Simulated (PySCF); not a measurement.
PySCF input for C2H9ClOSi2, SMILES C[Si@@H](Cl)[C@@H](O)[SiH3], ωB97X/def2-TZVP. The structure is a stationary point at B3LYP-D3(BJ)/def2-SVP. The structure was generated by enumeration; whether it is a known compound was not checked. One conformer was computed; it need not be the lowest.

```python
import numpy as np
from pyscf import gto, scf, dft, lo
from pyscf.data import radii
from pyscf.prop.polarizability import rks as pol

mol = gto.M(
    atom='''
    C     2.29345859   -0.48193267   -0.74781721
    Si    0.98540917    0.04143749    0.48468562
    Cl    0.44724807    2.02155701    0.09453582
    C    -0.55129832   -1.06271015    0.42348668
    O    -1.42067050   -0.84566470    1.54244607
    Si   -1.63337597   -0.83694792   -1.12786296
    H     3.17439411    0.17506904   -0.68127894
    H     1.90108095   -0.42664825   -1.77503957
    H     2.61838181   -1.51760167   -0.55475517
    H     1.49980742    0.00617295    1.88579057
    H    -0.18219011   -2.11355226    0.38743932
    H    -0.91279484   -0.94577581    2.35916639
    H    -2.26395484    0.50794770   -1.13508022
    H    -2.68878399   -1.88864001   -1.14872721
    H    -0.76522006   -0.99312005   -2.33372653
    ''',
    basis='def2-TZVP',
    charge=0,
    spin=0,
    max_memory=1600,
    verbose=4,
)
mf = dft.RKS(mol, xc='wb97x').density_fit(auxbasis='def2-universal-jkfit')
mf.grids.level = 3
mf.conv_tol = 1e-10
mf.max_cycle = 100
mf.kernel()
mf.analyze()

# [left out here: the lines that compute and print the populations, bond orders and multipoles]
```

It prints:

```
[...]
MO #248 energy= 7.05753771418085   occ= 0
MO #249 energy= 7.21014877791539   occ= 0
MO #250 energy= 10.8796498792593   occ= 0
MO #251 energy= 10.8849573030391   occ= 0
MO #252 energy= 11.0351384689746   occ= 0
MO #253 energy= 11.1795405252122   occ= 0
MO #254 energy= 11.6738957379554   occ= 0
MO #255 energy= 22.2378444372422   occ= 0
MO #256 energy= 22.3196232687136   occ= 0
MO #257 energy= 25.1246257503457   occ= 0
MO #258 energy= 43.8324086943409   occ= 0
 ** Mulliken pop on meta-lowdin orthogonal AOs  **
 ** Mulliken pop  **
pop of  0 C 1s            1.99991
pop of  0 C 2s            1.06943
pop of  0 C 3s            0.00145
pop of  0 C 4s            0.00251
pop of  0 C 5s            0.00018
pop of  0 C 2px           1.18663
pop of  0 C 2py           1.14238
pop of  0 C 2pz           1.18164
pop of  0 C 3px           0.00175
pop of  0 C 3py           0.00174
pop of  0 C 3pz           0.00170
pop of  0 C 4px           0.00042
pop of  0 C 4py           0.00040
pop of  0 C 4pz           0.00055
pop of  0 C 3dxy          0.00093
pop of  0 C 3dyz          0.00074
pop of  0 C 3dz^2         0.00067
pop of  0 C 3dxz          0.00181
pop of  0 C 3dx2-y2       0.00102
pop of  0 C 4dxy          0.00037
pop of  0 C 4dyz          0.00013
pop of  0 C 4dz^2         0.00058
pop of  0 C 4dxz          0.00013
pop of  0 C 4dx2-y2       0.00024
pop of  0 C 4f-3          0.00056
pop of  0 C 4f-2          0.00007
pop of  0 C 4f-1          0.00006
pop of  0 C 4f+0          0.00037
pop of  0 C 4f+1          0.00081
pop of  0 C 4f+2          0.00004
pop of  0 C 4f+3          0.00028
pop of  1 Si 1s           1.99999
pop of  1 Si 2s           1.99970
pop of  1 Si 3s           1.00625
pop of  1 Si 4s           0.00387
pop of  1 Si 5s           0.00022
pop of  1 Si 2px          1.99987
pop of  1 Si 2py          1.99985
pop of  1 Si 2pz          1.99987
pop of  1 Si 3px          0.69654
pop of  1 Si 3py          0.55888
pop of  1 Si 3pz          0.79979
pop of  1 Si 4px          0.00843
pop of  1 Si 4py          0.01064
pop of  1 Si 4pz          0.00682
pop of  1 Si 5px          0.00129
pop of  1 Si 5py          0.00078
pop of  1 Si 5pz          0.00099
pop of  1 Si 6px          0.00010
pop of  1 Si 6py          0.00004
pop of  1 Si 6pz          0.00008
pop of  1 Si 3dxy         0.01031
pop of  1 Si 3dyz         0.00745
pop of  1 Si 3dz^2        0.01018
pop of  1 Si 3dxz         0.00824
pop of  1 Si 3dx2-y2      0.00734
pop of  1 Si 4dxy         0.00211
pop of  1 Si 4dyz         0.00065
pop of  1 Si 4dz^2        0.00292
pop of  1 Si 4dxz         0.00252
pop of  1 Si 4dx2-y2      0.00277
pop of  1 Si 4f-3         0.00116
pop of  1 Si 4f-2         0.00040
pop of  1 Si 4f-1         0.00050
pop of  1 Si 4f+0         0.00066
pop of  1 Si 4f+1         0.00086
pop of  1 Si 4f+2         0.00041
pop of  1 Si 4f+3         0.00085
pop of  2 Cl 1s           1.99999
pop of  2 Cl 2s           1.99974
pop of  2 Cl 3s           1.85526
pop of  2 Cl 4s           0.00106
pop of  2 Cl 5s           0.00018
pop of  2 Cl 2px          1.99993
pop of  2 Cl 2py          1.99991
pop of  2 Cl 2pz          1.99993
pop of  2 Cl 3px          1.91205
pop of  2 Cl 3py          1.60409
pop of  2 Cl 3pz          1.92539
pop of  2 Cl 4px          0.00186
pop of  2 Cl 4py          0.00186
pop of  2 Cl 4pz          0.00190
pop of  2 Cl 5px          0.00015
pop of  2 Cl 5py          0.00042
pop of  2 Cl 5pz          0.00014
pop of  2 Cl 6px          0.00014
pop of  2 Cl 6py          0.00011
pop of  2 Cl 6pz          0.00013
pop of  2 Cl 3dxy         0.00445
pop of  2 Cl 3dyz         0.00374
pop of  2 Cl 3dz^2        0.00283
pop of  2 Cl 3dxz         0.00040
pop of  2 Cl 3dx2-y2      0.00731
pop of  2 Cl 4dxy         0.00031
pop of  2 Cl 4dyz         0.00041
pop of  2 Cl 4dz^2        0.00015
pop of  2 Cl 4dxz         0.00005
pop of  2 Cl 4dx2-y2      0.00040
pop of  2 Cl 4f-3         0.00040
pop of  2 Cl 4f-2         0.00009
pop of  2 Cl 4f-1         0.00027
pop of  2 Cl 4f+0         0.00014
pop of  2 Cl 4f+1         0.00004
pop of  2 Cl 4f+2         0.00021
pop of  2 Cl 4f+3         0.00040
pop of  3 C 1s            1.99992
pop of  3 C 2s            1.07032
pop of  3 C 3s            0.00162
pop of  3 C 4s            0.00334
pop of  3 C 5s            0.00034
pop of  3 C 2px           1.10085
pop of  3 C 2py           1.14659
pop of  3 C 2pz           0.99322
pop of  3 C 3px           0.00232
pop of  3 C 3py           0.00213
pop of  3 C 3pz           0.00236
pop of  3 C 4px           0.00210
pop of  3 C 4py           0.00082
pop of  3 C 4pz           0.00109
pop of  3 C 3dxy          0.00287
pop of  3 C 3dyz          0.00334
pop of  3 C 3dz^2         0.00251
pop of  3 C 3dxz          0.00234
pop of  3 C 3dx2-y2       0.00108
pop of  3 C 4dxy          0.00016
pop of  3 C 4dyz          0.00042
pop of  3 C 4dz^2         0.00018
pop of  3 C 4dxz          0.00054
pop of  3 C 4dx2-y2       0.00048
pop of  3 C 4f-3          0.00043
pop of  3 C 4f-2          0.00005
pop of  3 C 4f-1          0.00014
pop of  3 C 4f+0          0.00010
pop of  3 C 4f+1          0.00087
pop of  3 C 4f+2          0.00010
pop of  3 C 4f+3          0.00041
pop of  4 O 1s            1.99995
pop of  4 O 2s            1.63583
pop of  4 O 3s            0.00509
pop of  4 O 4s            0.00059
pop of  4 O 5s            0.00004
pop of  4 O 2px           1.64916
pop of  4 O 2py           1.93114
pop of  4 O 2pz           1.28492
pop of  4 O 3px           0.00400
pop of  4 O 3py           0.00835
pop of  4 O 3pz           0.00491
pop of  4 O 4px           0.00029
pop of  4 O 4py           0.00019
pop of  4 O 4pz           0.00016
pop of  4 O 3dxy          0.00215
pop of  4 O 3dyz          0.00026
pop of  4 O 3dz^2         0.00099
pop of  4 O 3dxz          0.00446
pop of  4 O 3dx2-y2       0.00297
pop of  4 O 4dxy          0.00012
pop of  4 O 4dyz          0.00003
pop of  4 O 4dz^2         0.00006
pop of  4 O 4dxz          0.00013
pop of  4 O 4dx2-y2       0.00024
pop of  4 O 4f-3          0.00005
pop of  4 O 4f-2          0.00001
pop of  4 O 4f-1          0.00014
pop of  4 O 4f+0          0.00015
pop of  4 O 4f+1          0.00044
pop of  4 O 4f+2          0.00007
pop of  4 O 4f+3          0.00006
pop of  5 Si 1s           1.99999
pop of  5 Si 2s           1.99969
pop of  5 Si 3s           1.05706
pop of  5 Si 4s           0.00314
pop of  5 Si 5s           0.00019
pop of  5 Si 2px          1.99985
pop of  5 Si 2py          1.99986
pop of  5 Si 2pz          1.99985
pop of  5 Si 3px          0.79978
pop of  5 Si 3py          0.84025
pop of  5 Si 3pz          0.70595
pop of  5 Si 4px          0.00801
pop of  5 Si 4py          0.00893
pop of  5 Si 4pz          0.01094
pop of  5 Si 5px          0.00069
pop of  5 Si 5py          0.00063
pop of  5 Si 5pz          0.00084
pop of  5 Si 6px          0.00006
pop of  5 Si 6py          0.00005
pop of  5 Si 6pz          0.00007
pop of  5 Si 3dxy         0.00943
pop of  5 Si 3dyz         0.00087
pop of  5 Si 3dz^2        0.00496
pop of  5 Si 3dxz         0.01012
pop of  5 Si 3dx2-y2      0.00496
pop of  5 Si 4dxy         0.00283
pop of  5 Si 4dyz         0.00044
pop of  5 Si 4dz^2        0.00271
pop of  5 Si 4dxz         0.00163
pop of  5 Si 4dx2-y2      0.00064
pop of  5 Si 4f-3         0.00024
pop of  5 Si 4f-2         0.00016
pop of  5 Si 4f-1         0.00035
pop of  5 Si 4f+0         0.00012
pop of  5 Si 4f+1         0.00120
pop of  5 Si 4f+2         0.00012
pop of  5 Si 4f+3         0.00064
pop of  6 H 1s            0.85557
pop of  6 H 2s            0.00400
pop of  6 H 3s            0.00219
pop of  6 H 2px           0.00051
pop of  6 H 2py           0.00024
pop of  6 H 2pz           0.00004
pop of  7 H 1s            0.85899
pop of  7 H 2s            0.00356
pop of  7 H 3s            0.00221
pop of  7 H 2px           0.00010
pop of  7 H 2py           0.00001
pop of  7 H 2pz           0.00073
pop of  8 H 1s            0.86377
pop of  8 H 2s            0.00345
pop of  8 H 3s            0.00205
pop of  8 H 2px           0.00015
pop of  8 H 2py           0.00066
pop of  8 H 2pz           0.00006
pop of  9 H 1s            1.11189
pop of  9 H 2s            0.00286
pop of  9 H 3s            0.00087
pop of  9 H 2px           0.00061
pop of  9 H 2py           0.00015
pop of  9 H 2pz           0.00375
pop of  10 H 1s           0.88638
pop of  10 H 2s           0.00356
pop of  10 H 3s           0.00223
pop of  10 H 2px          0.00022
pop of  10 H 2py          0.00097
pop of  10 H 2pz          0.00025
pop of  11 H 1s           0.64459
pop of  11 H 2s           0.00750
pop of  11 H 3s           0.00596
pop of  11 H 2px          0.00100
pop of  11 H 2py          0.00209
pop of  11 H 2pz          0.00074
pop of  12 H 1s           1.07898
pop of  12 H 2s           0.00306
pop of  12 H 3s           0.00049
pop of  12 H 2px          0.00079
pop of  12 H 2py          0.00359
pop of  12 H 2pz          0.00004
pop of  13 H 1s           1.08608
pop of  13 H 2s           0.00294
pop of  13 H 3s           0.00047
pop of  13 H 2px          0.00209
pop of  13 H 2py          0.00205
pop of  13 H 2pz          0.00004
pop of  14 H 1s           1.10256
pop of  14 H 2s           0.00201
pop of  14 H 3s           0.00070
pop of  14 H 2px          0.00136
pop of  14 H 2py          0.00007
pop of  14 H 2pz          0.00282
 [note: PySCF takes these on meta-Lowdin orbitals]
 ** Mulliken atomic charges  **
charge of    0C =     -0.59953
charge of    1Si =      0.84668
charge of    2Cl =     -0.32585
charge of    3C =     -0.34303
charge of    4O =     -0.53699
charge of    5Si =      0.52279
charge of    6H =      0.13743
charge of    7H =      0.13439
charge of    8H =      0.12986
charge of    9H =     -0.12012
charge of   10H =      0.10640
charge of   11H =      0.33812
charge of   12H =     -0.08696
charge of   13H =     -0.09367
charge of   14H =     -0.10952
Dipole moment(X, Y, Z, Debye):  2.09715, -2.16178,  0.28099
Mulliken charges [-0.4883  0.3911 -0.2474 -0.1358 -0.4456  0.2232  0.1479  0.1474  0.1345
 -0.0405  0.0998  0.3142 -0.0148 -0.0336 -0.0523] spin [0. 0. 0. 0. 0. 0. 0. 0. 0. 0. 0. 0. 0. 0. 0.]
lowdin charges [-0.4497 -0.0135  0.204  -0.5681 -0.0325  0.2801  0.1354  0.1339  0.1323
 -0.0306  0.1435  0.1711 -0.0315 -0.0362 -0.0383] spin [0. 0. 0. 0. 0. 0. 0. 0. 0. 0. 0. 0. 0. 0. 0.]
meta_lowdin charges [-0.5995  0.8467 -0.3259 -0.343  -0.537   0.5228  0.1374  0.1344  0.1299
 -0.1201  0.1064  0.3381 -0.087  -0.0937 -0.1095] spin [0. 0. 0. 0. 0. 0. 0. 0. 0. 0. 0. 0. 0. 0. 0.]
IAO charges [-0.7349  0.9946 -0.3433 -0.4692 -0.556   0.6694  0.1662  0.1621  0.1575
 -0.1496  0.1315  0.3571 -0.1178 -0.1236 -0.1441] spin [0. 0. 0. 0. 0. 0. 0. 0. 0. 0. 0. 0. 0. 0. 0.]
bond order C1-Si2: Mayer 0.979, Wiberg (Lowdin) 1.218
bond order Si2-Cl3: Mayer 1.148, Wiberg (Lowdin) 1.726
bond order Si2-C4: Mayer 0.961, Wiberg (Lowdin) 1.096
bond order Si2-O5: Mayer 0.066, Wiberg (Lowdin) 0.135
bond order C4-O5: Mayer 0.953, Wiberg (Lowdin) 1.528
bond order Si2-Si6: Mayer 0.057, Wiberg (Lowdin) 0.167
bond order C4-Si6: Mayer 0.919, Wiberg (Lowdin) 1.110
bond order O5-Si6: Mayer 0.018, Wiberg (Lowdin) 0.137
bond order C1-H7: Mayer 0.952, Wiberg (Lowdin) 0.898
bond order C1-H8: Mayer 0.946, Wiberg (Lowdin) 0.897
bond order C1-H9: Mayer 0.945, Wiberg (Lowdin) 0.898
bond order Si2-H10: Mayer 0.968, Wiberg (Lowdin) 0.896
bond order C4-H11: Mayer 0.907, Wiberg (Lowdin) 0.820
bond order O5-H12: Mayer 0.890, Wiberg (Lowdin) 1.020
bond order Si6-H13: Mayer 0.967, Wiberg (Lowdin) 0.956
bond order Si6-H14: Mayer 0.969, Wiberg (Lowdin) 0.952
bond order Si6-H15: Mayer 0.953, Wiberg (Lowdin) 0.944
dipole / D [ 2.0972 -2.1618  0.281 ] traceless quadrupole (Buckingham) / D A [[-2.0593 -3.4212  1.8917]
 [-3.4212 -2.0761 -2.4248]
 [ 1.8917 -2.4248  4.1355]]
ESP charges [-0.7054  0.4282 -0.1877 -0.0891 -0.5458  0.1863  0.2096  0.193   0.1928
 -0.0841  0.1228  0.3925 -0.0147 -0.0374 -0.061 ]
Isotropic polarizability 90.287363336
Polarizability anisotropy 6.85476838598
 [note: both in bohr^3. PySCF takes this anisotropy from the diagonal elements alone, so it depends on the axes; the off-diagonal elements (xy 2.23, xz 2.26, yz 1.52) make the rotation-invariant anisotropy larger]
```

The calculation finished and met its thresholds.

Cost: around 6 core-minutes (rough).
